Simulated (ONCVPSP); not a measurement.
# Transferability test, ONCV potential for americium

* Element: americium (Am)
* Generator: ONCVPSP 4.0.1
* Type: optimised norm-conserving Vanderbilt (ONCV)
* Functional: PBEsol
* Relativity: scalar-relativistic
* Frozen core: [Xe] 4f14 5d10
* Valence charge: 17
* Reference configuration: 5f6.5 6s2 6p6 6d0.5 7s2
* Partial waves: 6s+7s: rc 2.60 bohr, ncon 5, nbas 9, qcut 5.1 1/bohr, 2 projectors; 6p: rc 2.75 bohr, ncon 5, nbas 9, qcut 3.9 1/bohr, 2 projectors, debl 3 Ha; 6d: rc 3.55 bohr, ncon 4, nbas 9, qcut 4.8 1/bohr, 2 projectors, debl 2.4 Ha; 5f: rc 1.15 bohr, ncon 4, nbas 8, qcut 10.4 1/bohr, 2 projectors, debl 3.9 Ha
* Local potential: polynomial inside 0.85 bohr (lpopt 4, dvloc0 2 Ha)
* Core correction: polynomial model core, fcfact 0.25

Energies are relative to the spin-unpolarised reference configuration 5f6.5 6s2 6p6 6d0.5 7s2; without spin polarisation the order of configurations can differ from experiment.

```tsv
valence configuration	charge	ΔE all-electron (eV)	error AE − PS (meV)
5f7 6s2 6p6 6d0 7s2	0	-1.004	-23
5f7 6s2 6p6 6d0 7s1	+1	5.415	-26
5f7 6s2 6p6 6d0 7s1.5	+0.5	1.564	-24
```

Task: What are ΔE and the potential's error for 5f7 6s2 6p6 6d0 7s0?

Result: ΔE = 17.216 eV all-electron; the error (AE − PS) is -30 meV.

Levels in the configuration 5f7 6s2 6p6 6d0 7s0:

```tsv
level	all-electron (eV)	pseudo (eV)
5f	-16.071	-16.094
6s	-64.564	-64.480
6p	-36.520	-36.483
```

Note: ghosts flagged at negative energy: s at -260.6 eV, p at -67.2 eV; GHOST(+) flagged for d at 27.7 eV. A true bound ghost makes a file unfit for plane-wave use.

Run time: the ONCVPSP run behind this took 6.2 s of wall time on one thread (processor not recorded).
